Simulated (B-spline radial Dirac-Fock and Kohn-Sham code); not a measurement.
# Compton profile of Es¹¹⁺

System: the Es¹¹⁺ ion in the configuration [Xe] 4f14 5d10 5f6 6s2 6p2.

The computed values come from a radial B-spline solver: the impulse approximation on relativistic Hartree-Fock (Dirac-Fock) wave functions, averaged over the configuration. pz is in atomic units of momentum; subshell profiles are per electron, for a selection of subshells; open shells are spread over both j values by their weights.

```
 pz   J total  J 1s1/2   J 3d5/2   J 4f7/2   J 6p3/2
  0     6.941  0.00658    0.0230    0.0417     0.294
0.2     6.909  0.00658    0.0230    0.0417     0.293
0.3     6.869  0.00658    0.0230    0.0417     0.293
0.4     6.815  0.00658    0.0230    0.0417     0.291
0.5     6.747  0.00658    0.0230    0.0417     0.288
0.6     6.667  0.00658    0.0230    0.0417     0.282
0.8     6.477  0.00658    0.0230    0.0417     0.263
  1     6.261  0.00658    0.0230    0.0417     0.232
1.2     6.036  0.00658    0.0230    0.0417     0.192
1.4     5.815  0.00658    0.0230    0.0417     0.149
1.6     5.606  0.00658    0.0230    0.0417     0.109
1.8     5.411  0.00658    0.0230    0.0417    0.0766
  2     5.225  0.00658    0.0230    0.0417    0.0530
2.5     4.763  0.00657    0.0230    0.0417    0.0282
  3     4.256  0.00657    0.0230    0.0417    0.0262
  4     3.243  0.00656    0.0230    0.0414    0.0182
  5     2.533  0.00655    0.0230    0.0407   0.00685
  7     1.837  0.00651    0.0228    0.0365   0.00296
 10     1.198  0.00644    0.0218    0.0252   0.00131
 15    0.6042  0.00627    0.0175   0.00923  0.000323
 20    0.3487  0.00604    0.0116   0.00282  0.000209
 30    0.1432  0.00544   0.00367  0.000266  2.69e-05
 40   0.07006  0.00475   0.00100  3.14e-05  2.20e-05
 60   0.02337  0.00337  8.69e-05    < 1e-6  8.89e-06
100  0.005791  0.00151  1.90e-06    < 1e-6    < 1e-6
```

J(0) = 6.941. The 6s1/2 subshell gives the largest part, 11 %.

Mean momentum ⟨p⟩ by subshell (a.u.): 1s1/2 129, 2s1/2 45.8, 2p1/2 59.0, 2p3/2 45.1, 3s1/2 22.4, 3p1/2 26.6, 3p3/2 22.4, 3d3/2 26.9, 3d5/2 25.7, 4s1/2 12.0, 4p1/2 13.6, 4p3/2 11.9, 4d3/2 13.4, 4d5/2 12.9, 4f5/2 14.3, 4f7/2 14.0, 5s1/2 6.24, 5p1/2 6.73, 5p3/2 5.95, 5d3/2 6.21, 5d5/2 5.99, 5f5/2 5.56, 5f7/2 5.47, 6s1/2 3.18, 6p1/2 3.32, 6p3/2 2.98.
